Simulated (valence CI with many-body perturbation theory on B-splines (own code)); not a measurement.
## At LXXIX: E2, M1 decay

Computed by relativistic CI+MBPT: five valence electrons over a frozen Dirac-Fock core [He], a basis of 11 s, 11 p, 10 d, 8 f, 5 g, 2 h functions for each j, with the one-electron correlation potential Σ1, the two-electron term Σ2, the three-electron term Σ3, Breit, model QED; selected CI, second order for the rest, scaled by the run's own slope (own B-spline code, finite nucleus).

The last digits are not significant, and no measured levels were compared; by estimate large intervals hold to a few tenths of a per cent, small ones and those within an open d or f shell to about a per cent. Among the levels kept, up to 7900 cm⁻¹ of a level comes from second order outside the variational space, and about a tenth of that is noise between levels of different J, which matters for small intervals.

Lines 1 to 50 of 120 in falling wavelength, among levels below 18930 eV, chosen from the decays that carry over 1 % of a level's rate. Wavelengths and rates use the calculated energies. Electric multipoles are in the length gauge with retardation, E1 and E2 with the static RPA response of the core. M1 uses the relativistic operator with retardation. S is in atomic units (e²a₀⁴ for E2 and M2, e²a₀⁶ for E3), for M1 in squared Bohr magnetons. Weak lines are less certain than strong ones. Lines between different terms over intervals too small for the method are left out, as are lines whose strength nearly cancels.

Levels are named by their leading jj configuration (3d3/2^4 stands for four electrons in 3d with j = 3/2), which in mixed levels can hold well under half, so a name can repeat and another be missing. Letters in brackets count levels of one name in rising energy.

```tsv
λ vac (Å)	Upper	Lower	Type	A (s⁻¹)	S (a.u.)
4.630	(2s^2 2p1/2 2p3/2^2) J=3/2	(2s^2 2p1/2^2 2p3/2) J=3/2	M1	1.72e+11	2.53e+00
4.616	(2s^2 2p3/2^3) J=3/2	(2s^2 2p1/2 2p3/2^2) J=1/2	M1	4.28e+10	6.24e-01
4.612	(2s^2 2p1/2 2p3/2 3p3/2) J=5/2 [a]	(2s^2 2p1/2^2 3p3/2) J=3/2	M1	1.10e+11	2.41e+00
4.593	(2s^2 2p1/2 2p3/2 3p1/2) J=1/2	(2s^2 2p1/2^2 3p1/2) J=1/2	M1	1.17e+11	8.39e-01
4.592	(2s^2 2p1/2 2p3/2^2) J=5/2	(2s^2 2p1/2^2 2p3/2) J=3/2	M1	2.83e+10	6.10e-01
4.592	(2s^2 2p1/2 2p3/2^2) J=5/2	(2s^2 2p1/2^2 2p3/2) J=3/2	E2	1.94e+09	2.13e-05
4.583	(2s^2 2p1/2 2p3/2 3p1/2) J=3/2 [a]	(2s^2 2p1/2^2 3p1/2) J=1/2	M1	8.57e+10	1.22e+00
4.578	(2s^2 2p3/2^2 3d5/2) J=9/2	(2s^2 2p1/2 2p3/2 3d5/2) J=7/2 [b]	M1	3.93e+10	1.40e+00
4.529	(2s^2 2p3/2^2 3d5/2) J=7/2	(2s^2 2p1/2 2p3/2 3d5/2) J=5/2 [a]	M1	6.85e+10	1.89e+00
4.528	(2s^2 2p3/2^2 3d5/2) J=9/2	(2s^2 2p1/2 2p3/2 3d5/2) J=9/2	M1	6.77e+10	2.33e+00
4.503	(2s^2 2p3/2^3) J=3/2	(2s^2 2p1/2 2p3/2^2) J=5/2	M1	4.59e+10	6.22e-01
4.494	(2s^2 2p3/2^2 3d5/2) J=9/2	(2s^2 2p1/2 2p3/2 3d5/2) J=7/2 [a]	M1	5.87e+10	1.98e+00
4.480	(2s^2 2p1/2 2p3/2^2) J=1/2	(2s^2 2p1/2^2 2p3/2) J=3/2	M1	9.13e+10	6.09e-01
4.480	(2s^2 2p1/2 2p3/2^2) J=1/2	(2s^2 2p1/2^2 2p3/2) J=3/2	E2	1.58e+09	5.08e-06
4.467	(2s^2 2p3/2^3) J=3/2	(2s^2 2p1/2 2p3/2^2) J=3/2	M1	1.82e+11	2.41e+00
4.340	(2s^2 2p3/2^2 3p1/2) J=1/2	(2s^2 2p1/2 2p3/2 3p1/2) J=3/2 [a]	M1	9.45e+10	5.73e-01
1.063	(2s^2 2p1/2 2p3/2 3p1/2) J=1/2	(2s^2 2p1/2 2p3/2^2) J=1/2	M1	8.00e+10	7.12e-03
1.063	(2s^2 2p1/2 2p3/2 3p1/2) J=3/2 [a]	(2s^2 2p1/2 2p3/2^2) J=1/2	E2	6.11e+11	2.96e-06
1.061	(2s^2 2p1/2 2p3/2 3p1/2) J=5/2	(2s^2 2p1/2 2p3/2^2) J=1/2	E2	1.24e+12	8.96e-06
1.057	(2s^2 2p1/2 2p3/2 3p1/2) J=1/2	(2s^2 2p1/2 2p3/2^2) J=5/2	E2	1.31e+12	3.08e-06
1.057	(2s^2 2p1/2^2 3p1/2) J=1/2	(2s^2 2p1/2^2 2p3/2) J=3/2	E2	6.40e+12	1.51e-05
1.057	(2s^2 2p1/2^2 3p1/2) J=1/2	(2s^2 2p1/2^2 2p3/2) J=3/2	M1	2.43e+11	2.13e-02
1.056	(2s^2 2p1/2 2p3/2 3p1/2) J=3/2 [a]	(2s^2 2p1/2 2p3/2^2) J=5/2	M1	1.48e+11	2.59e-02
1.056	(2s^2 2p1/2 2p3/2 3p1/2) J=3/2 [a]	(2s^2 2p1/2 2p3/2^2) J=5/2	E2	6.82e+10	3.21e-07
1.056	(2s^2 2p1/2 2p3/2 3p1/2) J=3/2 [b]	(2s^2 2p1/2 2p3/2^2) J=1/2	E2	6.24e+11	2.93e-06
1.055	(2s^2 2p1/2 2p3/2 3p1/2) J=5/2	(2s^2 2p1/2 2p3/2^2) J=5/2	E2	3.61e+12	2.53e-05
1.055	(2s^2 2p1/2 2p3/2 3p1/2) J=5/2	(2s^2 2p1/2 2p3/2^2) J=5/2	M1	1.16e+11	3.03e-02
1.055	(2s^2 2p1/2 2p3/2 3p1/2) J=1/2	(2s^2 2p1/2 2p3/2^2) J=3/2	E2	1.96e+12	4.59e-06
1.055	(2s^2 2p1/2 2p3/2 3p1/2) J=1/2	(2s^2 2p1/2 2p3/2^2) J=3/2	M1	2.07e+11	1.80e-02
1.054	(2s^2 2p1/2 2p3/2 3p1/2) J=3/2 [a]	(2s^2 2p1/2 2p3/2^2) J=3/2	E2	3.82e+12	1.78e-05
1.054	(2s^2 2p3/2^2 3p1/2) J=3/2	(2s^2 2p3/2^3) J=3/2	E2	1.29e+12	6.01e-06
1.054	(2s^2 2p3/2^2 3p1/2) J=3/2	(2s^2 2p3/2^3) J=3/2	M1	2.43e+11	4.23e-02
1.054	(2s^2 2p3/2^2 3p1/2) J=5/2	(2s^2 2p3/2^3) J=3/2	E2	4.46e+12	3.11e-05
1.053	(2s^2 2p1/2 2p3/2 3p1/2) J=5/2	(2s^2 2p1/2 2p3/2^2) J=3/2	E2	9.04e+11	6.28e-06
1.050	(2s^2 2p1/2 2p3/2 3p1/2) J=3/2 [b]	(2s^2 2p1/2 2p3/2^2) J=5/2	E2	3.55e+12	1.62e-05
1.048	(2s^2 2p1/2 2p3/2 3p1/2) J=3/2 [b]	(2s^2 2p1/2 2p3/2^2) J=3/2	E2	3.24e+11	1.46e-06
1.048	(2s^2 2p1/2 2p3/2 3p1/2) J=3/2 [b]	(2s^2 2p1/2 2p3/2^2) J=3/2	M1	1.11e+11	1.89e-02
1.047	(2s^2 2p3/2^2 3p1/2) J=1/2	(2s^2 2p3/2^3) J=3/2	E2	3.35e+12	7.53e-06
1.047	(2s^2 2p3/2^2 3p1/2) J=1/2	(2s^2 2p3/2^3) J=3/2	M1	1.26e+11	1.08e-02
0.9980	(2s^2 2p3/2^2 3d5/2) J=9/2	(2s 2p1/2 2p3/2^3) J=5/2	E2	1.10e+11	9.75e-07
0.9953	(2s 2p1/2 2p3/2^2 3p3/2) J=7/2 [a]	(2s 2p1/2 2p3/2^3) J=3/2 [a]	E2	7.73e+11	5.39e-06
0.9946	(2s 2p1/2 2p3/2^2 3p3/2) J=9/2	(2s 2p1/2 2p3/2^3) J=5/2	E2	1.11e+12	9.67e-06
0.9942	(2s^2 2p3/2^2 3d5/2) J=7/2	(2s 2p1/2 2p3/2^3) J=3/2 [a]	E2	2.41e+11	1.67e-06
0.9919	(2s^2 2p1/2 2p3/2 3p3/2) J=3/2 [b]	(2s^2 2p1/2 2p3/2^2) J=1/2	E2	1.22e+12	4.19e-06
0.9916	(2s 2p1/2 2p3/2^2 3p3/2) J=5/2 [d]	(2s 2p1/2 2p3/2^3) J=3/2 [b]	E2	1.53e+12	7.84e-06
0.9916	(2s 2p1/2^2 2p3/2 3p3/2) J=7/2	(2s 2p1/2^2 2p3/2^2) J=5/2	E2	2.16e+12	1.48e-05
0.9912	(2s^2 2p1/2 2p3/2 3p3/2) J=5/2 [b]	(2s^2 2p1/2 2p3/2^2) J=1/2	E2	1.30e+12	6.65e-06
0.9907	(2s 2p1/2^2 2p3/2 3p3/2) J=1/2 [b]	(2s 2p1/2^2 2p3/2^2) J=3/2	E2	3.96e+12	6.75e-06
0.9899	(2s^2 2p1/2 2p3/2 3p3/2) J=5/2 [a]	(2s^2 2p1/2 2p3/2^2) J=5/2	E2	5.12e+11	2.61e-06
0.9895	(2s^2 2p3/2^2 3p3/2) J=7/2	(2s^2 2p3/2^3) J=3/2	E2	1.28e+12	8.65e-06
```

Timing: the run behind this took 1.9 min of wall time on one thread of Arm Neoverse V2. The host was shared, so the time is rough.
